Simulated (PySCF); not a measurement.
Mapped SMILES: `[CH2:1]=[CH:2][O:3][SiH2:4][CH2:5][C:6](=[O:7])[N:8]([CH3:9])[CH3:10]`; H(Xn) means a hydrogen on atom n. Ha(C1) is cis to O3; Hb(C1) is trans to O3.

- GFN2-xTB geometry
- shielding tensors at PBE0/pcSseg-1 (GIAO)
- program: PySCF
- averaged over atoms made equivalent by symmetry, fast rotation or ring inversion, no solvent, no relativistic terms, one conformer

Referencing at the same level of theory: $^{13}$C, $^{1}$H, $^{29}$Si against TMS; H2O for $^{17}$O; $^{15}$N vs NH3.

```tsv
atoms	nucleus	count	Hirshfeld charge	δ (ppm)
C2	$^{13}$C	1	0.03	?
C5	$^{13}$C	1	-0.17	24.0
O7	$^{17}$O	1	-0.26	415.3
Hb(C1)	$^{1}$H	1	0.05	4.27
O3	$^{17}$O	1	-0.20	?
H(C9)	$^{1}$H	3	0.05	?
H(C5)	$^{1}$H	2	0.05	2.12
H(C2)	$^{1}$H	1	0.05	6.63
C10	$^{13}$C	1	-0.07	34.8
N8	$^{15}$N	1	-0.04	119.1
C1	$^{13}$C	1	-0.15	92.8
H(Si4)	$^{1}$H	2	-0.08	?
Ha(C1)	$^{1}$H	1	0.04	4.35
Si4	$^{29}$Si	1	0.38	-41.9
C6	$^{13}$C	1	0.17	177.1
H(C10)	$^{1}$H	3	0.05	?
C9	$^{13}$C	1	-0.06	38.7
```

Task: Fill in the missing shifts.

Result: 
- C2: 157.1 ppm, alkene carbon bearing oxygen; an sp2 carbon further deshielded by the attached heteroatom
- H(Si4): 5.15 ppm, hydrogen on a silicon bonded to C, O
- H(C10): 3.12 ppm, hydrogen on a methyl carbon bonded to N; its carbon carries N, an electronegative neighbour
- H(C9): 3.03 ppm, hydrogen on a methyl carbon bonded to N; its carbon carries N, an electronegative neighbour
- O3: 123.2 ppm, oxygen bonded to C, Si

The two substituents on the amide-type nitrogen aren't averaged: C–N rotation is slow on the NMR time scale. Shifts are as computed. Against solution values, carbons near 30 ppm lie about +3 ppm off and those near 130 ppm about +5 ppm. Of 1211 compounds with measured shifts, 218 miss one by over three times the rms of a fit or turn the order of signals round; such compounds aren't used in these exercises. Unscaled 17O shifts of doubly bonded oxygen tend to come out too high, by tens of ppm or more. Experimental scales use liquid or dissolved standards, which lie at an offset from isolated NH3 (liquid NH3: subtract about 20 ppm) and H2O (liquid H2O: subtract about 36 ppm).

The PBE0/pcSseg-1 NMR shielding run behind this (23 atoms in its input) took 2.1 min of wall time on one thread of Arm Neoverse N1, with a peak memory of 1.1 GiB. The host was shared with other jobs, which can slow a run.
